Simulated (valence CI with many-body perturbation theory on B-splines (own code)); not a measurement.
Results of a calculation; reference values are marked as such.
Bk XCIII: what the settings do

Method: valence CI with perturbative core correlation (CI+MBPT): three valence electrons over a frozen Dirac-Fock core [He], a basis of 6 s, 6 p, 5 d, 3 f, 1 g functions for each j, with the one-electron correlation potential Σ1 (screened to all orders), the two-electron term Σ2, the three-electron term Σ3, Breit, model QED; selected single and double excitations, second order for the rest, scaled by the run's own slope (own B-spline code, finite nucleus).

No measured spectrum was set against this ion. As an estimate, large intervals hold to a few tenths of a per cent, small ones and those within an open d or f shell to about a per cent.

The reference run has the lowest level (2s^2 2p1/2) J=1/2 and an ionisation energy of 36143.5 eV. Its largest variational space holds 3127 state functions.

Levels are named by their leading jj configuration (3d3/2^4 stands for four electrons in 3d with j = 3/2), which in mixed levels can hold well under half, so a name can repeat and another be missing. Letters in brackets count levels of one name in rising energy.

Reference levels: (2s 2p1/2^2) J=1/2 32.87, (2s^2 2p3/2) J=3/2 390.95, (2s 2p1/2 2p3/2) J=3/2 [a] 414.18, (2s 2p1/2 2p3/2) J=5/2 417.29, (2s 2p1/2 2p3/2) J=3/2 [b] 425.76, (2s 2p1/2 2p3/2) J=1/2 425.88, (2p1/2^2 2p3/2) J=3/2 459.17, (2s 2p3/2^2) J=5/2 806.59, (2s 2p3/2^2) J=1/2 818.52, (2s 2p3/2^2) J=3/2 818.59, (2p1/2 2p3/2^2) J=3/2 844.43, (2p1/2 2p3/2^2) J=5/2 845.81 Ry.

(1) Rank these changes by the mean size of the shift of these levels, smallest first.
A. highest l with Σ1, explicit Σ2 and valence Breit (higher l get mean screening factors) 3 → 1
B. correlating orbitals by l 3 3 3 2 1 → 2 4 2 0 0; screening of Σ1 on → off
C. correlating orbitals by l 3 3 3 2 1 → 2 2 1 1 0; natural orbitals for correlation on → off

Answers

(1) B (480 cm⁻¹), A (980 cm⁻¹), C (6700 cm⁻¹).

Cost: 4 timed runs behind this took 5 to 7.8 s of wall time each, on one thread of Arm Neoverse N1. The hosts were shared, so the times are rough.
